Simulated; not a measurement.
Cost and result for the atomization energy of `CCB(N)Br` (12 atoms, 11 bonds).

Z-matrix (Å, degrees):
```
C
C 1 1.528
H 1 1.093 2 111.3
H 1 1.092 2 111.0 3 119.6
H 1 1.092 2 111.3 3 -120.1
B 2 1.567 1 114.5 3 -61.4
H 2 1.097 1 109.0 3 178.1
H 2 1.097 1 109.9 3 62.4
Br 6 1.953 2 119.4 1 -56.0
N 6 1.386 2 124.1 1 124.5
H 10 1.006 6 122.0 2 -0.6
H 10 1.005 6 123.4 2 179.1
```

The species carries charge 0 and has multiplicity 1. Correlated methods include outer-core shells of Br, which these sets cover unevenly. Scalar relativity is left out up to krypton. The structure was optimised at the PBE0-D4/def2-TZVP level. It is one conformer, not always the lowest. Program: an electronic-structure code. All runs use 4 threads of an Arm Neoverse V2 on a shared host. Times are those of one run each, without the atoms' runs, and a repeat can differ threefold. Electronic energies, without spin–orbit coupling; frozen cores. CCSD(T)/CBS adds CCSD(T) − MP2 in def2-TZVPP to the MP2 limit, and its time is that of the two runs behind it. T1 = 0.009. With those shells the extrapolation isn't a true limit. B3LYP takes the VWN-RPA correlation (the form of Gaussian; ORCA's B3LYP/G).

CCSD(T)/CBS is a level of theory with its own doubt, some kJ/mol a heavy atom from the limit and from the frozen cores, so smaller differences don't rank the functionals.

```json
{"level": "LDA (SPW92)/def2-TZVPP", "functions": "270", "wall time": "1.6 s", "atomization (kcal/mol)": "1251.7", "difference from CCSD(T)/CBS": "152.1", "per bond": "13.8"}
{"level": "revPBE-D4/def2-TZVPP", "functions": "270", "wall time": "2.6 s", "atomization (kcal/mol)": "1097.5", "difference from CCSD(T)/CBS": "-2.1", "per bond": "-0.2"}
{"level": "PBE-D4/def2-TZVPP (with forces)", "functions": "270", "wall time": "3.2 s", "atomization (kcal/mol)": "1123.5", "difference from CCSD(T)/CBS": "23.9", "per bond": "2.2"}
{"level": "BHLYP-D4/def2-TZVPP", "functions": "270", "wall time": "4.4 s", "atomization (kcal/mol)": "1076.8", "difference from CCSD(T)/CBS": "-22.8", "per bond": "-2.1"}
{"level": "CAM-B3LYP-D4/def2-TZVPP", "functions": "270", "wall time": "4.8 s", "atomization (kcal/mol)": "1106.6", "difference from CCSD(T)/CBS": "7.0", "per bond": "0.6"}
{"level": "r2SCAN-D4/def2-TZVPP (with forces)", "functions": "270", "wall time": "6.5 s", "atomization (kcal/mol)": "1104.3", "difference from CCSD(T)/CBS": "4.7", "per bond": "0.4"}
{"level": "B3LYP-D4/def2-TZVPP (with forces)", "functions": "270", "wall time": "6.5 s", "atomization (kcal/mol)": "1102.9", "difference from CCSD(T)/CBS": "3.3", "per bond": "0.3"}
{"level": "PBE-QIDH/def2-TZVPP", "functions": "270", "wall time": "8 s", "atomization (kcal/mol)": "1099.1", "difference from CCSD(T)/CBS": "-0.5", "per bond": "0.0"}
{"level": "CCSD(T)/def2-SVP", "functions": "123", "wall time": "14 s", "atomization (kcal/mol)": "1049.8", "difference from CCSD(T)/CBS": "-49.8", "per bond": "-4.5"}
{"level": "ωB97M-V/def2-TZVPP (with forces)", "functions": "270", "wall time": "15 s", "atomization (kcal/mol)": "1104.3", "difference from CCSD(T)/CBS": "4.7", "per bond": "0.4"}
{"level": "MP2/def2-QZVPP", "functions": "527", "wall time": "33 s", "atomization (kcal/mol)": "1104.8", "difference from CCSD(T)/CBS": "5.2", "per bond": "0.5"}
{"level": "CCSD(T)/def2-TZVPP", "functions": "270", "wall time": "6.1 min", "atomization (kcal/mol)": "1072.7", "difference from CCSD(T)/CBS": "-26.9", "per bond": "-2.4"}
{"level": "CCSD(T)/CBS(def2)", "functions": "–", "wall time": "6.6 min", "atomization (kcal/mol)": "1099.6", "difference from CCSD(T)/CBS": "0.0", "per bond": "0.0"}
```

The D4 term adds +9.3 kcal/mol with B3LYP and +4.9 kcal/mol with PBE0; it sums over pairs of atoms, weighted by their polarisabilities, and B3LYP, whose exchange is more repulsive, gets the larger term. At CCSD(T), def2-SVP lies −49.8 kcal/mol from the extrapolated value and def2-TZVPP −26.8 kcal/mol: correlation converges slowly with the basis, and small sets miss more of it in the bonded molecule than in its fragments. Leaving LDA and LC-ωPBE aside and taking each functional with its dispersion term where it has one, the values spread over 46.6 kcal/mol, from BHLYP-D4 to PBE-D4. LDA lies +134.0 kcal/mol from PBE without D4, its usual overbinding.
